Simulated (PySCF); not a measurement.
**`BrC=C1C=CC=C1`, C₆H₅Br**

Molfile (atoms numbered from 1):
```
C6H5Br
     RDKit          3D

 12 12  0  0  0  0  0  0  0  0999 V2000
    2.9301    1.0135   -0.3156 Br  0  0  0  0  0  0  0  0  0  0  0  0
    1.6790   -0.3654   -0.4047 C   0  0  0  0  0  0  0  0  0  0  0  0
    0.3632   -0.2174   -0.1583 C   0  0  0  0  0  0  0  0  0  0  0  0
   -0.6117   -1.3157   -0.2342 C   0  0  0  0  0  0  0  0  0  0  0  0
   -1.8279   -0.8026    0.0723 C   0  0  0  0  0  0  0  0  0  0  0  0
   -1.6829    0.6306    0.3546 C   0  0  0  0  0  0  0  0  0  0  0  0
   -0.3807    0.9850    0.2190 C   0  0  0  0  0  0  0  0  0  0  0  0
    2.1133   -1.3287   -0.6805 H   0  0  0  0  0  0  0  0  0  0  0  0
   -0.3680   -2.3452   -0.4934 H   0  0  0  0  0  0  0  0  0  0  0  0
   -2.7692   -1.3520    0.1075 H   0  0  0  0  0  0  0  0  0  0  0  0
   -2.5031    1.2950    0.6294 H   0  0  0  0  0  0  0  0  0  0  0  0
    0.0626    1.9695    0.3574 H   0  0  0  0  0  0  0  0  0  0  0  0
  1  2  1  0
  2  3  2  3
  3  4  1  0
  4  5  2  0
  5  6  1  0
  6  7  2  0
  7  3  1  0
  2  8  1  0
  4  9  1  0
  5 10  1  0
  6 11  1  0
  7 12  1  0
M  END
```

Computed, not measured: TDDFT CAM-B3LYP/def2-TZVPD excited states, vertical, gas phase in PySCF. Geometry: PBE0-D3(BJ)/def2-SVP.

The calculation is non-relativistic, which matters for the atoms heavier than Zn.

How strongly do the lowest singlets absorb one photon, and two photons of half the energy?

δ for parallel linear polarisation; σ at the peak of a Lorentzian of half width 0.1 eV, single beam; Ω is circular over linear.
| state | E (eV) | f | photon λ (nm) | δ (au) | σ (GM) | Ω | main |
| --- | --- | --- | --- | --- | --- | --- | --- |
| S1 | 3.36 | 0.007 | 738 | 2.06 | 0.01 | 0.21 | HOMO→LUMO 0.99 |
| S2 | 4.74 | 0.487 | 523 | 293 | 2.41 | 0.46 | HOMO−1→LUMO 0.96 |
| S3 | 5.49 | 0.000 | 451 | <0.1 | 0.00 | – | HOMO−2→LUMO 0.97 |
| S4 | 5.90 | 0.001 | 420 | 13.5 | 0.17 | 1.50 | HOMO−1→LUMO+1 0.60, HOMO−1→LUMO+7 0.12 |
| S5 | 6.10 | 0.001 | 407 | 60 | 0.82 | 1.50 | HOMO→LUMO+2 0.56, HOMO→LUMO+3 0.39 |
| S6 | 6.32 | 0.005 | 393 | 4.61 | 0.07 | 1.50 | HOMO→LUMO+1 0.69, HOMO→LUMO+3 0.10 |

Among these, the strongest one-photon state is S2, the strongest two-photon state S2, with a dipole change of 2.3 D (relaxed, norm of the difference vector). Half the energy of S5, S6 comes within 0.4 eV of the allowed S1 or passes it, which inflates δ.

Cost: the PySCF run behind this (12 atoms in its input) took 89 s of wall time on one thread of Arm Neoverse V2. The host was shared with other jobs, which can slow a run.
